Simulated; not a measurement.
Consider the formal exchange of groups at the Si–S bond: `CS[Si]O[SiH3]` + `OC(O)O` → `O[Si]O[SiH3]` + `CSC(O)O`.

Gas-phase electronic energies from the program, PBE0-D4/def2-TZVP geometries. CCSD(T)/CBS is the MP2 limit (def2-TZVPP, def2-QZVPP) plus CCSD(T) − MP2 in def2-TZVPP, frozen cores. This one scheme is used for every species. Functionals use def2-TZVPP. B3LYP here is the variant with VWN-RPA as its local correlation; programs differ in this. One conformer a species, not always the lowest.

| level | ΔE (kJ/mol) | difference from CCSD(T)/CBS |
| --- | --- | --- |
| PBE-D4 | -30.8 | 13.2 |
| r2SCAN-D4 | -34.6 | 9.4 |
| ωB97X-V | -42.8 | 1.2 |
| ωB97M-V | -44.2 | -0.2 |
| r2SCAN | -35.1 | 8.9 |
| PBE0 | -32.0 | 12.0 |
| B3LYP | -40.7 | 3.3 |
| HF/def2-TZVPP | -38.7 | 5.3 |
| HF/def2-QZVPP | -41.0 | 3.0 |
| MP2/CBS(def2) | -48.6 | -4.6 |
| CCSD(T)/CBS | -44.0 | 0 |

Largest T1 diagnostic among the species: 0.014.

CCSD(T)/CBS has its own doubt, a few kJ/mol and more with outer-core shells, so smaller differences from it don't rank the levels.

Wall-clock times of runs on species here (8 to 11 atoms): PBE-D4/def2-TZVPP single point (4 runs), 1.8 to 2.6 s each; PBE0-D4/def2-TZVP vibrational analysis (3 runs), 61 s to 2.1 min each. They ran on 2 to 4 threads of various AMD EPYC, Arm Neoverse and Intel Xeon processors. The hosts were shared with other jobs. The program was a development build.
